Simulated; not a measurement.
Values are calculated unless marked as measured or tabulated.
Successive ionisation energies (eV) of one element, from differences of total energies of ions in their ground configurations, starting at charge 44: 2342.8, 2410.5, 2478.8, 2547.6, 2665.5, 2736.9, 2808.7, 2881.1, 3161.4, 3231.3, 3301.4, 3371.7, 3696.6, 3772.8, 3979.9, 4055.3, 6567.2, 6728.7, 6891.7, 7056.0, 7221.8, 7388.9. Code: a radial shooting solver on a logarithmic mesh with Libxc functionals. Model: Dirac Kohn-Sham, PBE, spin-unpolarised, spherical densities, finite nucleus; open shells fill j = l - 1/2 first; Fermi nuclear charge, rms radius 5.7211 fm. Which element is it?

Answer. Radium (Z = 88). The first species listed is Ra44+ in [Kr] 4d8, the last Ra65+ in [Ar] 3d5.

Timing: 23 timed runs behind this took 0.1 to 0.15 s of wall time each (median 0.12 s), on one thread (processor not recorded).
